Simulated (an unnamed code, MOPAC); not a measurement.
Ge11Sn3H20 nanodot, form with Sn on one chosen set of sites, neutral singlet in the gas phase. In the def2 sets core potentials replace the inner electrons of Sn.

Z-matrix (Å, degrees):
```
Ge
H 1 1.5637
Ge 1 2.4550 2 108.38
H 3 1.5625 1 108.22 2 58.85
Ge 3 2.4518 4 109.60 1 119.90
H 5 1.5578 3 109.87 4 60.76
H 5 1.5579 6 107.90 3 119.93
Ge 5 2.4499 6 109.98 7 118.91
H 8 1.5618 5 108.65 6 -60.26
Ge 8 2.4499 9 108.65 5 118.44
H 10 1.5578 8 109.98 9 60.27
H 10 1.5579 11 107.90 8 118.91
Ge 8 2.4511 9 108.26 10 120.78
H 13 1.5581 8 109.33 9 -58.84
H 13 1.5581 14 107.71 8 -118.70
Ge 13 2.4509 14 109.82 15 -119.56
H 16 1.5628 13 109.70 14 59.13
Ge 10 2.4518 11 109.86 12 119.94
H 18 1.5625 10 109.60 11 -60.77
Sn 16 2.6375 17 109.93 13 -121.32
H 20 1.7403 16 110.55 17 59.22
Sn 16 2.6375 17 109.93 13 121.32
H 22 1.7403 16 110.55 17 -59.22
Ge 22 2.6375 23 110.48 18 122.14
H 24 1.5580 22 109.66 23 -57.35
H 24 1.5583 25 107.57 22 -119.66
Ge 24 2.4513 25 109.09 26 -119.15
H 27 1.5634 24 108.78 25 57.66
Ge 27 2.4513 28 108.78 24 -120.18
H 29 1.5580 27 109.09 28 -57.65
H 29 1.5583 30 107.57 27 -119.15
Sn 27 2.6368 28 109.21 29 -119.91
H 32 1.7356 27 109.68 28 59.19
H 32 1.7356 33 107.94 27 119.45
```
Charge 0, multiplicity 1.

All levels are single points at this geometry (PBE-D3(BJ)/def2-SVP); Pople sets use spherical d functions. Orbital energies aren't observables, and empty levels follow the basis.

```
level                           HOMO (eV)  LUMO (eV)  gap (eV)  dipole (D)  vertical IE, Delta-SCF (eV)
------------------------------  ---------  ---------  --------  ----------  ---------------------------
PBE-D3(BJ)/def2-SVP in unnamed      -6.01      -1.82      4.19        0.10                         7.56
PBE0-D3(BJ)/def2-SVP in unnamed     -6.94      -1.08      5.85        0.11                         8.02
AM1 in MOPAC                        -9.18      -2.04      7.14        4.11                            –
PM3 in MOPAC                       -10.04      -3.72      6.32        0.55                            –
PM6 in MOPAC                        -8.77      -0.85      7.92        0.64                            –
PM7 in MOPAC                        -9.64      -3.95      5.69        1.82                            –
```

The unnamed code is an electronic-structure program.
